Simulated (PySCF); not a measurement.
# Adding and removing an electron: AtPb

UHF-CCSD(T); basis At cc-pVDZ-PP with ECP60, Pb cc-pVDZ-PP with ECP60; scalar-relativistic core potentials; PySCF 2.14. Neutral (UHF): doublet (π ↑), Re = 2.934 Å, ωe = 137 cm⁻¹, De = 2.33 eV.

AtPb⁺ (RHF): singlet (closed shell), Re = 2.802 Å, ωe = 168 cm⁻¹. The energies at the minima are -453.44230 hartree for AtPb and -453.20823 for AtPb⁺.

Task: Work out the adiabatic ionisation energy, without and with harmonic zero-point energies (1 hartree = 27.2114 eV, 1 eV = 8065.5 cm⁻¹), and the change of the bond length.

Result: At CCSD(T): 0.23407 hartree = 6.369 eV between the minima; the zero-point term (168.0 − 137.0)/2 cm⁻¹ = +0.002 eV makes it 6.371 eV. Re changes by -13.2 pm against the neutral. The electron leaves a π orbital, and the shorter bond of the ion fits an antibonding orbital, or a change in how ionic the bond is.

Correlated steps freeze 8 core orbitals. Correlated levels converge slowly with the basis: in double zeta they bind strong bonds too weakly, by up to about 1 eV, and carry superposition errors of some tenths. These are scalar-relativistic numbers at best; spin–orbit coupling would shift them, the dissociation energy most. States were picked by a PBE0 search and need not be the measured ground states.

Neutral and ion stand on different kinds of reference determinant, which adds to the error of the difference.
